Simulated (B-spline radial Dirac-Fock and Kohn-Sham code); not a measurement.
How the binding energies of Pu⁶⁹⁺ add up

System: Pu⁶⁹⁺, [Ar] 3d7; nuclear rms radius 5.8948 fm (A = 244).

The computed values come from a radial atomic solver: multi-electron Dirac-Fock with separately optimised hole states, Breit and Lamb-shift corrections added in first order. The model has no electron correlation. Energies are counted from the vacuum level.

All terms are in eV, carry their sign (relaxation lowers the binding energy) and add up to the binding energy; ⟨r⟩ is the mean radius of the orbital in the initial state.

```
  subshell  −ε (Koopmans)  relaxation    Breit      QED  binding energy  ⟨r⟩ (bohr)
    K (1s)       127735.9      -53.79  -515.48  -277.21        126889.4       0.013
   L1 (2s)        28200.4      -17.21   -65.86   -47.12         28070.2       0.054
L2 (2p1/2)        27394.4      -21.81  -107.58    -4.49         27260.5       0.044
L3 (2p3/2)        23090.0      -16.87   -56.36    -6.56         23010.2       0.054
   M1 (3s)        10499.8       -2.56   -15.40   -11.95         10469.8       0.138
M2 (3p1/2)        10152.7       -3.25   -24.91    -1.67         10122.9       0.129
M3 (3p3/2)         9070.0       -2.33   -12.79    -2.10          9052.8       0.146
 M4,5 (3d)         8457.8       -3.24    -8.98     0.21          8445.7       0.130
```

For the deepest level, K (1s), the Breit terms make up -0.406 % of the binding energy, QED -0.218 % and orbital relaxation -0.042 %.

Going to the tabulated ground configuration of the next ion removes an electron from M4,5 (3d), computed at 8445.7 eV. NIST lists 8360 ± 50 eV as the ionisation energy of this species (theoretical), -85.74 eV from the computed value. Where a p, d or f shell is open in either ion the computed value averages over both j values and all terms, while the table refers to the lowest levels; that difference holds spin-orbit splitting (largest in heavy or highly charged ions), term energies where several electrons share open shells, and correlation, and it can reach 10 % or more.
